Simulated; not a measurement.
Q: Charge is removed step by step from the 6s up level of the erbium ion Er+, starting from [Xe] 4f12 6s(up 1, down 0). Method: scalar-relativistic Kohn-Sham, PBE, spin-polarised, spherical densities, finite nucleus; open shells are filled with parallel spins first (spin-orbit coupling, left out, can overturn this in heavy ions); Fermi nuclear charge, rms radius 5.2516 fm; computed with a radial shooting solver on a logarithmic mesh with Libxc functionals. At the starting occupation the eigenvalue is -9.423 eV. Estimate the energy to remove one whole electron from this level, the eigenvalue at the end, and how far E(n) bends from a straight line.

A: Delta-SCF 12.177 eV; final eigenvalue -14.924 eV; the deviation from the straight line is -0.701 eV at 0.5 electron removed, the largest on the grid computed. Slater's transition state (half an electron removed) gives 12.155 eV. Integrating minus the eigenvalue over the occupation (Janak's theorem) gives 12.175 eV. In this scalar-relativistic scheme the density is built from large components alone, so the theorem holds only approximately. The mean slope of the eigenvalue, de/dn, is 5.50 eV per electron. Ionisation energy of Er+ in the NIST Atomic Spectra Database: 11.92 eV (semi-empirical).

Run times: 5 timed runs behind this took 0.4 to 0.43 s of wall time each (median 0.43 s), on one thread (processor not recorded).
